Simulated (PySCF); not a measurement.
GaH3, SMILES [GaH3]. Atoms are numbered in the order given.

```xyz
4

Ga     0.0000     0.0000     0.0000
H      1.5617     0.0000     0.0000
H     -0.7808     1.3525     0.0000
H     -0.7808    -1.3525     0.0000
```

The structure is a stationary point at r2SCAN-D4/def2-TZVPD. The isomer is the one that the SMILES or the coordinates give; other isomers of the formula were not compared.

Calculation: PySCF with ωB97X/def2-TZVPD.

Mulliken values depend strongly on the basis, most of all with diffuse functions as here. ESP charges are fitted to the potential on shells at 1.4 to 2.0 van der Waals radii. Atomic charges (e):

| atom | ESP fit | Mulliken | meta-Löwdin | IAO |
|---|---|---|---|---|
| Ga1 | ? | 0.61 | 0.25 | 0.46 |
| H2 | ? | -0.20 | -0.08 | -0.15 |
| H3 | ? | -0.20 | -0.08 | -0.15 |
| H4 | ? | -0.20 | -0.08 | -0.15 |

**Question.** Complete the blanks. (The exact figures need the calculation; the answer reports its results.)

**Answer.** 
- Ga1, ESP fit: 0.68
- H2, ESP fit: -0.23
- H3, ESP fit: -0.23
- H4, ESP fit: -0.23
